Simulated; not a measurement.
Hs V, configuration [Rn] 5f14 6d3 7p1 (not the ground configuration).

All-electron calculation, non-relativistic Kohn-Sham, MS2 meta-GGA, spin-polarised, spherical densities, point nucleus; open shells are filled with parallel spins first (spin-orbit coupling, left out, can overturn this in heavy ions); meta-GGA in the generalised Kohn-Sham scheme; relativity is left out, which matters for an element this heavy. Program: a radial shooting solver on a logarithmic mesh with Libxc functionals.

Energy parts (Ry):
total: -75106.6738
kinetic: 75094.0302
electron-nucleus: -177773.8063
Hartree: 28699.0397
exchange-correlation: -1125.9374

Orbitals (lengths in bohr, moments of r in powers of bohr; r(90%) holds 90 % of the orbital's charge):
| orbital | occ. | eigenvalue (Ry) | <r^2> | <r^4> | <r> | r(90%) |
|---|---|---|---|---|---|---|
| 1s up | 1 | -10309.22 | 0.0002611 | 1.715e-07 | 0.01398 | 0.0248 |
| 1s down | 1 | -10309.22 | 0.0002611 | 1.715e-07 | 0.01398 | 0.0248 |
| 2s up | 1 | -1850.478 | 0.003961 | 0.00002614 | 0.05817 | 0.0890 |
| 2s down | 1 | -1850.470 | 0.003961 | 0.00002614 | 0.05817 | 0.0890 |
| 2p up | 3 | -1799.399 | 0.002898 | 0.00001607 | 0.04898 | 0.0788 |
| 2p down | 3 | -1799.392 | 0.002898 | 0.00001607 | 0.04898 | 0.0788 |
| 3s up | 1 | -494.6377 | 0.02330 | 0.0008003 | 0.1431 | 0.208 |
| 3s down | 1 | -494.6364 | 0.02330 | 0.0008003 | 0.1431 | 0.208 |
| 3p up | 3 | -468.8084 | 0.02110 | 0.0006838 | 0.1352 | 0.201 |
| 3p down | 3 | -468.8068 | 0.02110 | 0.0006838 | 0.1352 | 0.201 |
| 3d up | 5 | -420.8832 | 0.01573 | 0.0004221 | 0.1164 | 0.179 |
| 3d down | 5 | -420.8778 | 0.01573 | 0.0004221 | 0.1164 | 0.179 |
| 4s up | 1 | -138.9281 | 0.09884 | 0.01372 | 0.2966 | 0.420 |
| 4s down | 1 | -138.9246 | 0.09883 | 0.01372 | 0.2966 | 0.420 |
| 4p up | 3 | -126.3156 | 0.09771 | 0.01367 | 0.2939 | 0.421 |
| 4p down | 3 | -126.3105 | 0.09771 | 0.01366 | 0.2939 | 0.421 |
| 4d up | 5 | -102.7494 | 0.09341 | 0.01310 | 0.2856 | 0.419 |
| 4d down | 5 | -102.7411 | 0.09341 | 0.01310 | 0.2856 | 0.419 |
| 4f up | 7 | -69.64335 | 0.08061 | 0.01088 | 0.2646 | 0.401 |
| 4f down | 7 | -69.63465 | 0.08060 | 0.01088 | 0.2646 | 0.401 |
| 5s up | 1 | -35.20221 | 0.3833 | 0.2032 | 0.5863 | 0.822 |
| 5s down | 1 | -35.18764 | 0.3834 | 0.2032 | 0.5864 | 0.822 |
| 5p up | 3 | -29.78773 | 0.4061 | 0.2317 | 0.6022 | 0.851 |
| 5p down | 3 | -29.77326 | 0.4060 | 0.2315 | 0.6022 | 0.850 |
| 5d up | 5 | -20.04460 | 0.4655 | 0.3178 | 0.6415 | 0.923 |
| 5d down | 5 | -20.02795 | 0.4649 | 0.3165 | 0.6412 | 0.923 |
| 6s up | 1 | -8.07470 | 1.750 | 4.279 | 1.256 | 1.76 |
| 6s down | 1 | -7.92638 | 1.731 | 4.185 | 1.249 | 1.75 |
| 5f up | 7 | -7.86167 | 0.6746 | 0.7705 | 0.7609 | 1.15 |
| 5f down | 7 | -7.82804 | 0.6679 | 0.7497 | 0.7577 | 1.14 |
| 6p up | 3 | -6.38327 | 2.065 | 6.069 | 1.362 | 1.93 |
| 6p down | 3 | -6.21635 | 2.039 | 5.921 | 1.353 | 1.92 |
| 6d up | 3 | -3.73528 | 3.201 | 15.36 | 1.687 | 2.45 |
| 6d down | 0 | -3.53324 | 3.169 | 15.12 | 1.677 | 2.44 |
| 7s up | 0 | -2.72956 | 7.955 | 86.56 | 2.683 | 3.74 |
| 7s down | 0 | -2.52739 | 8.013 | 88.03 | 2.693 | 3.75 |
| 7p up | 1 | -2.25273 | 9.881 | 134.1 | 2.988 | 4.18 |
| 6f up | 0 | -1.54883 | 9.791 | 148.6 | 2.939 | 4.35 |

The highest occupied level is 7p up at -30.650 eV. The configuration is held as typed, so some empty levels lie below it. Summed over all electrons, <r^2> = 55.73 bohr^2, which gives a Langevin (diamagnetic) susceptibility term of -44.1 x 10^-6 cm^3/mol. The electron density at the nucleus is 9.142e+05 e/bohr^3. The density falls to 0.001 e/bohr^3 at r = 4.05 bohr. Virial ratio -V/T = 2.00017. Spin moment in Bohr magnetons: 4.

Timing: the run behind this took 0.23 s (wall time) on one thread (processor not recorded).
